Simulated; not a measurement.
Values are calculated unless marked as measured or tabulated.
Charge is removed step by step from the 5d level of the francium ion Fr3+, starting from [Hg] 6p4. Level of theory: scalar-relativistic Kohn-Sham, PBE, spin-unpolarised, spherical densities, point nucleus (a radial shooting solver on a logarithmic mesh with Libxc functionals).

| removed (e) | E - E(0) (eV) | eigenvalue (eV) | E minus straight line (eV) |
|---|---|---|---|
| 0 | 0.000 | -85.361 | 0.000 |
| 0.125 | 10.801 | -87.551 | -0.973 |
| 0.25 | 21.876 | -89.755 | -1.672 |
| 0.375 | 33.227 | -91.974 | -2.094 |
| 0.5 | 44.857 | -94.207 | -2.238 |
| 0.625 | 56.766 | -96.454 | -2.103 |
| 0.75 | 68.957 | -98.715 | -1.686 |
| 0.875 | 81.432 | -100.99 | -0.985 |
| 1 | 94.191 | -103.28 | 0.000 |

Removing the whole electron costs 94.191 eV by Delta-SCF, against 85.361 eV from minus the eigenvalue at the starting occupation. Slater's transition state (half an electron removed) gives 94.207 eV. Integrating minus the eigenvalue over the occupation (Janak's theorem) gives 94.244 eV. In this scalar-relativistic scheme the density is built from large components alone, so the theorem holds only approximately. The mean slope of the eigenvalue, de/dn, is 17.9 eV per electron.

Time and hardware: 9 timed runs behind this needed 0.17 s of wall time each, on one thread (processor not recorded).
